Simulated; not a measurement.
Results of a calculation; reference values are marked as such.
Kinetic energies: the exact non-interacting value of the Kohn-Sham orbitals and orbital-free approximations, as 100 (|E| - |E exact|)/|E exact|, negative where the magnitude is too small. Species: P3+ [Ne] 3s2; S+ [Ne] 3s2 3p3; Tl+ [Hg]. Code: a radial shooting solver on a logarithmic mesh with Libxc functionals. Model: non-relativistic Kohn-Sham, exchange-only B88, spin-polarised, spherical densities, point nucleus. Every spin shell is full or empty, so the densities are truly spherical. Functionals are evaluated on that one density, not self-consistently.

functional	P3+	S+	Tl+
exact (hartree)	338.567	397.160	18961.8
Thomas-Fermi	-7.44	-7.27	-4.60
von Weizsacker	-37.48	-39.20	-64.75
TF + vW	+55.08	+53.53	+30.65
TF + vW/9	-0.50	-0.51	-0.68
TF + vW/5	+5.06	+4.89	+2.45
LC94	+0.18	+0.18	+0.02
APBEK	+0.31	+0.31	+0.05
revAPBEK	+0.69	+0.67	+0.18
Perdew 92	-0.48	-0.50	-0.67
Thakkar	0.00	-0.03	-0.78
Pearson	-1.65	-1.54	-0.83
LKT	+31.78	+30.67	+15.83
PG1	+25.82	+24.84	+12.34
DePristo-Kress	+0.06	+0.08	-0.20
Ernzerhof	+0.18	+0.12	-0.47

Run times: 3 timed runs behind this needed 0.16 to 0.41 s of wall time each, on one thread (processor not recorded).
